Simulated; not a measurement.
Harmonic frequencies (cm⁻¹) at PBE0-D4/def2-TZVP from the program: 119, 216, 393, 414, 532, 622, 784, 2054, 2713.

Each molecule was computed in one conformer, which needn't be the lowest.

Question: Which molecule is it?
A. `[NH2][Al][F]`•
B. `[F][Ge]([F])[Br]`•
C. `[SH][GeH][Cl]`•
D. `[S][GeH2][Cl]`•

Answer: C.

Wall-clock times of runs on species here: PBE0-D4/def2-TZVP vibrational analysis (4 runs), 35 s to 2.9 min each. They ran on 2 to 4 threads (processor not recorded). Development build of the program.
